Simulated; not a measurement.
Species: Kr2.25+. Configuration: [Ar] 3d10 4s2 4p(up 2, down 1.75) (fractional occupations, a model configuration). All-electron calculation, non-relativistic Kohn-Sham, TPSS, spin-polarised, spherical densities, point nucleus; meta-GGA in the generalised Kohn-Sham scheme. Program: a radial shooting solver on a logarithmic mesh with Libxc functionals.

Normalised radial functions P(r) = r R(r), r in bohr:

```
   r/bohr * 3d up, o 4s down, + 4p down (the largest magnitude, 1.32, reaches the edge; | marks zero, & curves that meet)
 0.002064                             &o
 0.003079                             &o
 0.004557                             & o
 0.006798                             & o
  0.01006                             &  o
  0.01501                             *+ o
  0.02221                             *+  o
  0.03287                             * +o
  0.04904                             |& +
  0.07258                           o |  * +
   0.1083                       o     |    +*
   0.1602                        o    |  +         *
    0.239                          +  | o                  *
   0.3538                     +       |        o                 *
   0.5236                       +     |      o                  *
    0.781                      o      |    +            *
    1.156           o                 |       *      +
    1.724             o               | *              +
    2.552                      o      *        +
    3.807                            o* +
    5.634                             &
```

3d up: eigenvalue -112.36 eV, 0 radial nodes, <r> = 0.553 bohr, 90 % of the charge inside 0.904 bohr. 4s down: eigenvalue -48.344 eV, 3 radial nodes at r = 0.0550, 0.222, 0.655 bohr, <r> = 1.52 bohr, 90 % of the charge inside 2.22 bohr. 4p down: eigenvalue -33.917 eV, 2 radial nodes at r = 0.196, 0.674 bohr, <r> = 1.72 bohr, 90 % of the charge inside 2.56 bohr.

Timing: the run behind this took 0.19 s on one thread (processor not recorded).
